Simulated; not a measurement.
Correlation energies from several functionals, in hartree. Species: N6+ 1s1; Ac2+ [Rn] 7s1; N3+ [He] 2s2; In+ [Kr] 4d10 5s2. Method: non-relativistic Kohn-Sham, PBE, spin-polarised, spherical densities, point nucleus; computed with a radial shooting solver on a logarithmic mesh with Libxc functionals. Every spin shell is full or empty, so the densities are truly spherical. Functionals are evaluated on that one density, not self-consistently.

[
 {"functional": "PW92", "N6+": "-0.044980", "Ac2+": "-9.2125", "N3+": "-0.29214", "In+": "-4.6153"},
 {"functional": "VWN5", "N6+": "-0.044906", "Ac2+": "-9.2489", "N3+": "-0.29344", "In+": "-4.6355"},
 {"functional": "PZ", "N6+": "-0.045281", "Ac2+": "-9.2236", "N3+": "-0.29173", "In+": "-4.6136"},
 {"functional": "Wigner", "N6+": "0", "Ac2+": "-4.6895", "N3+": "-0.20357", "In+": "-2.5715"},
 {"functional": "Chachiyo", "N6+": "-0.044541", "Ac2+": "-9.1163", "N3+": "-0.28622", "In+": "-4.5543"},
 {"functional": "PBE", "N6+": "-0.0061754", "Ac2+": "-5.4383", "N3+": "-0.098790", "In+": "-2.5683"},
 {"functional": "PBEsol", "N6+": "-0.0087199", "Ac2+": "-6.0819", "N3+": "-0.12193", "In+": "-2.9075"},
 {"functional": "P86", "N6+": "0.0011966", "Ac2+": "-6.1158", "N3+": "-0.11443", "In+": "-2.9117"},
 {"functional": "PW91", "N6+": "-0.0087336", "Ac2+": "-5.8345", "N3+": "-0.11329", "In+": "-2.7755"},
 {"functional": "AM05", "N6+": "-0.039249", "Ac2+": "-8.6955", "N3+": "-0.25631", "In+": "-4.2978"},
 {"functional": "TPSS", "N6+": "0", "Ac2+": "-5.4339", "N3+": "-0.10062", "In+": "-2.5710"},
 {"functional": "SCAN", "N6+": "0", "Ac2+": "-5.4759", "N3+": "-0.099984", "In+": "-2.5692"},
 {"functional": "r2SCAN", "N6+": "0", "Ac2+": "-5.4966", "N3+": "-0.10031", "In+": "-2.5847"},
 {"functional": "B95", "N6+": "0", "Ac2+": "-6.7952", "N3+": "-0.12505", "In+": "-3.1308"},
 {"functional": "Tao-Mo", "N6+": "0", "Ac2+": "-5.3214", "N3+": "-0.077272", "In+": "-2.4816"}
]

Time and hardware: 4 timed runs behind this took 0.15 to 0.68 s of wall time each, on one thread (processor not recorded).
